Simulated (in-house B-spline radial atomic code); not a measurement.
## Db VIII (Db7+): [Ne] 3s1 3p6 3d10 4s2 4p6 4d10 4f14 5s2 5p6 (5d3/2)4 (5d5/2)5 5f14 6s2 6p6 (with a hole in an inner shell)

All numbers are computed (Dirac-Hartree-Fock, average of the jj configuration; Fermi nucleus of rms radius 5.95995 fm) with a radial B-spline atomic code at the basis-set limit, not measured.

Z_r = [3n² - l(l+1)]/(2<r>); Z_e = n√(-2ε); the last column is Slater's effective charge. Values are occupation-weighted means over j. An effective charge above Z reflects the relativistic contraction of the inner shells.

```
shell  electrons   ε (eV)  <r> (bohr)     Z_r     Z_e  Slater
   1s          2  -162330     0.01106  135.63  109.23  104.70
   2s          2   -32383     0.04546  131.97   97.57  100.85
   2p          6   -26334     0.04404  113.54   87.99  100.85
   3s          1    -8751      0.1194  113.05   76.08   94.10
   3p          6  -7047.5      0.1252   99.82   68.28   94.10
   3d         10  -5543.5      0.1169   89.82   60.56   84.85
   4s          2  -2536.8      0.2553   93.99   54.62   78.10
   4p          6  -1974.3      0.2776   82.86   48.18   78.10
   4d         10  -1405.6      0.2893   72.59   40.66   66.85
   4f         14  -904.88      0.2758   65.26   32.62   55.45
   5s          2  -705.98      0.5143   72.91   36.02   48.35
   5p          6  -515.86      0.5783   63.11   30.79   48.35
   5d          9  -315.19      0.6627   52.06   24.07   35.20
   6s          2  -192.07       1.079   50.07   22.54   17.20
   6p          6  -136.77       1.278   41.48   19.02   17.20
   5f         14  -134.32      0.8236   38.25   15.71   24.45
```

The least bound orbital is 6p3/2 at -126.8 eV, and it is also the most diffuse (<r> = 1.342 bohr). The part-filled 3s shell lies below the filled 5f shell in orbital energy.

For the 1s electron the small component carries 17.5 % of the norm, the zero-frequency Breit interaction raises the level by 817.8 eV, self-energy by 616.4 eV, and vacuum polarisation lowers it by 191 eV.

Run time: the calculation behind this took 1.7 s of wall time on one thread (processor not recorded).
